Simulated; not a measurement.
Here is a job for the program.
Input:
```yaml
crystal:
  periodic: [false, false, false]
  atoms:
    - {symbol: C, position_ang: [0.00264829, -0.06828774, -0.33519194]}
    - {symbol: C, position_ang: [-0.00792577, 0.20437077, 1.00315867]}
    - {symbol: F, position_ang: [1.10369101, -0.18963354, -1.05085347]}
    - {symbol: F, position_ang: [-1.08703009, -0.23997814, -1.05790539]}
    - {symbol: N, position_ang: [-0.01689762, 0.43571527, 2.13871848]}
basis:
  gaussian:
    orbitals: def2-QZVPP.json
hamiltonian:
  xc: b3lyp
magnetization: {spin_polarized: true, initial_magnetization: 1}
```
The basis file holds def2-QZVPP in the JSON format of the Basis Set Exchange.

Estimate the total energy that the program with B3LYP/def2-QZVPP returns for this input.

-330.7134 Eh

Predict the number of basis functions from B3LYP/def2-QZVPP.

285

Give the <S^2> at the level B3LYP/def2-QZVPP.

0.764
